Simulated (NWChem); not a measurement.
System: C₂H₁₀Al₂O₂; SMILES of its parts C[O][AlH2].C[O][AlH2]

Excerpt of the output:

```
             Northwest Computational Chemistry Package (NWChem) 7.3.0
             --------------------------------------------------------

                             Geometry "geometry" -> ""
                             -------------------------

 Output coordinates in angstroms (scale by  1.889725989 to convert to a.u.)

  No.       Tag          Charge          X              Y              Z
 ---- ---------------- ---------- -------------- -------------- --------------
    1 Al                  13.0000     1.42743300    -0.00001800     0.00014300
    2 Al                  13.0000    -1.42719000    -0.00001800     0.00014300
    3 O                    8.0000     0.00012100     1.20087000    -0.04079500
    4 C                    6.0000     0.00013300     2.61033200     0.01108000
    5 H                    1.0000     0.89010300     2.97297300     0.54904000
    6 H                    1.0000     0.00059200     3.03825900    -1.00435400
    7 H                    1.0000    -0.89028300     2.97301600     0.54826300
    8 H                    1.0000     2.21061700     0.10318800     1.38252400
    9 H                    1.0000     2.21045800    -0.10322700    -1.38233600
   10 O                    8.0000     0.00012100    -1.20090100     0.04119500
   11 C                    6.0000     0.00013400    -2.61035100    -0.01100700
   12 H                    1.0000    -0.89028300    -2.97291400    -0.54827300
   13 H                    1.0000     0.89010400    -2.97287100    -0.54904900
   14 H                    1.0000     0.00059200    -3.03850600     1.00433000
   15 H                    1.0000    -2.21038000     0.10319800     1.38252000
   16 H                    1.0000    -2.21022100    -0.10323800    -1.38233100

 Effective nuclear repulsion energy (a.u.)     384.2865755683

                              NWChem Property Module
                              ----------------------

  itol2e modified to match energy
  convergence criterion.

                                 NWChem DFT Module
                                 -----------------

 Summary of "ao basis" -> "ao basis" (spherical)
 ------------------------------------------------------------------------------
       Tag                 Description            Shells   Functions and Types
 ---------------- ------------------------------  ------  ---------------------
 Al                        def2-tzvp                13       37   5s5p2d1f
 O                         def2-tzvp                11       31   5s3p2d1f
 C                         def2-tzvp                11       31   5s3p2d1f
 H                         def2-tzvp                 4        6   3s1p

  itol2e modified to match energy
  convergence criterion.

            General Information
            -------------------
          SCF calculation type: DFT
          Wavefunction type:  closed shell.
          No. of atoms     :    16
          No. of electrons :    64
           Alpha electrons :    32
            Beta electrons :    32
          Charge           :     0
          Spin multiplicity:     1
          Use of symmetry is: off; symmetry adaption is: off
          Maximum number of iterations: 150
          AO basis - number of functions:   258
                     number of shells:   110
          Convergence on energy requested:  1.00D-07
          Convergence on density requested:  1.00D-05
          Convergence on gradient requested:  5.00D-04

              XC Information
              --------------
                         PBE0 Method XC Functional
                     Hartree-Fock (Exact) Exchange  0.250
          PerdewBurkeErnzerhof Exchange Functional  0.750
            Perdew 1991 LDA Correlation Functional  1.000 local
           PerdewBurkeErnz. Correlation Functional  1.000 non-local

[...]

          -----------------------
          Electric field gradient
          -----------------------

 1 a.u. = 0.324123 10**(16) esu/cm**3  ( or statvolts/cm**2 ) = 0.97174 10**(22) v/m**2

 ------------------------------------------------------------
   Atom      X         Y         Z
 ------------------------------------------------------------
    1 Al   2.69746  -0.00003   0.00027
 ------------------------------------------------------------

 Electric field gradient in molecular frame (a.u.)
         XX             YY             ZZ             XY             XZ             YZ
 ------------------------------------------------------------------------------------------
        0.001370      -0.685132       0.683762       0.000006       0.000062       0.119669

 Principal components (a.u.) and orientation
 of principal axis w.r.t. absolute frame                      Asymmetry parameter eta
 --------------------------------------------------------------------------------------
       -0.695515       0.694145       0.001370                       0.996061

       -0.000001       0.000090       1.000000
        0.996257       0.086437      -0.000007
       -0.086437       0.996257      -0.000090

 ------------------------------------------------------------
   Atom      X         Y         Z
 ------------------------------------------------------------
    2 Al  -2.69700  -0.00003   0.00027
 ------------------------------------------------------------

 Electric field gradient in molecular frame (a.u.)
         XX             YY             ZZ             XY             XZ             YZ
 ------------------------------------------------------------------------------------------
        0.001380      -0.685144       0.683765      -0.000006      -0.000061       0.119684

 Principal components (a.u.) and orientation
 of principal axis w.r.t. absolute frame                      Asymmetry parameter eta
 --------------------------------------------------------------------------------------
       -0.695530       0.694150       0.001380                       0.996033

        0.000001      -0.000089       1.000000
        0.996256       0.086447       0.000007
       -0.086447       0.996256       0.000089

 ------------------------------------------------------------
   Atom      X         Y         Z
 ------------------------------------------------------------
    3 O    0.00023   2.26932  -0.07709
 ------------------------------------------------------------

 Electric field gradient in molecular frame (a.u.)
         XX             YY             ZZ             XY             XZ             YZ
 ------------------------------------------------------------------------------------------
        0.268361      -1.509635       1.241274      -0.000017      -0.000000      -0.074686

 Principal components (a.u.) and orientation
 of principal axis w.r.t. absolute frame                      Asymmetry parameter eta
 --------------------------------------------------------------------------------------
       -1.511661       1.243300       0.268361                       0.644946

        0.000010       0.000000       1.000000
        0.999632      -0.027120      -0.000010
        0.027120       0.999632      -0.000001

 ------------------------------------------------------------
   Atom      X         Y         Z
 ------------------------------------------------------------
    4 C    0.00025   4.93281   0.02094
 ------------------------------------------------------------

 Electric field gradient in molecular frame (a.u.)
         XX             YY             ZZ             XY             XZ             YZ
 ------------------------------------------------------------------------------------------
        0.213838      -0.432364       0.218526      -0.000003       0.000002      -0.027837

 Principal components (a.u.) and orientation
 of principal axis w.r.t. absolute frame                      Asymmetry parameter eta
 --------------------------------------------------------------------------------------
       -0.433553       0.219715       0.213838                       0.013555

        0.000005       0.000307       1.000000
        0.999090      -0.042650       0.000008
        0.042650       0.999090      -0.000307

 ------------------------------------------------------------
   Atom      X         Y         Z
 ------------------------------------------------------------
    5 H    1.68205   5.61810   1.03754
 ------------------------------------------------------------

 Electric field gradient in molecular frame (a.u.)
         XX             YY             ZZ             XY             XZ             YZ
 ------------------------------------------------------------------------------------------
       -0.130928       0.080617       0.050310      -0.104351      -0.167471      -0.065851

 Principal components (a.u.) and orientation
 of principal axis w.r.t. absolute frame                      Asymmetry parameter eta
 --------------------------------------------------------------------------------------
       -0.273674       0.150439       0.123235                       0.099406

        0.810016      -0.479685      -0.337308
        0.328823      -0.104725       0.938567
        0.485541       0.871169      -0.072902

 ------------------------------------------------------------
   Atom      X         Y         Z
 ------------------------------------------------------------
    6 H    0.00112   5.74148  -1.89795
 ------------------------------------------------------------

 Electric field gradient in molecular frame (a.u.)
         XX             YY             ZZ             XY             XZ             YZ
 ------------------------------------------------------------------------------------------
        0.148086       0.064906      -0.212992      -0.000064       0.000163       0.143208

[...]
```

Level: PBE0/def2-TZVP. The geometry was optimised at PBE0/def2-SVP. Not confirmed as a minimum by frequencies. NWChem prints the field gradient with the sign opposite to the second derivative of the potential.

**Question.** Which NWChem input produces such a log?

**Answer.** One answer among several that fit: the input that was run:
```
start job
memory heap 200 mb stack 900 mb global 1100 mb
geometry units angstroms noautosym nocenter noautoz
  Al     1.427433    -0.000018     0.000143
  Al    -1.427190    -0.000018     0.000143
  O      0.000121     1.200870    -0.040795
  C      0.000133     2.610332     0.011080
  H      0.890103     2.972973     0.549040
  H      0.000592     3.038259    -1.004354
  H     -0.890283     2.973016     0.548263
  H      2.210617     0.103188     1.382524
  H      2.210458    -0.103227    -1.382336
  O      0.000121    -1.200901     0.041195
  C      0.000134    -2.610351    -0.011007
  H     -0.890283    -2.972914    -0.548273
  H      0.890104    -2.972871    -0.549049
  H      0.000592    -3.038506     1.004330
  H     -2.210380     0.103198     1.382520
  H     -2.210221    -0.103238    -1.382331
end
basis spherical
  * library def2-tzvp
end
dft
  xc pbe0
  iterations 150
  semidirect filesize 400000000
end
property
  efieldgrad
end
task dft property
```
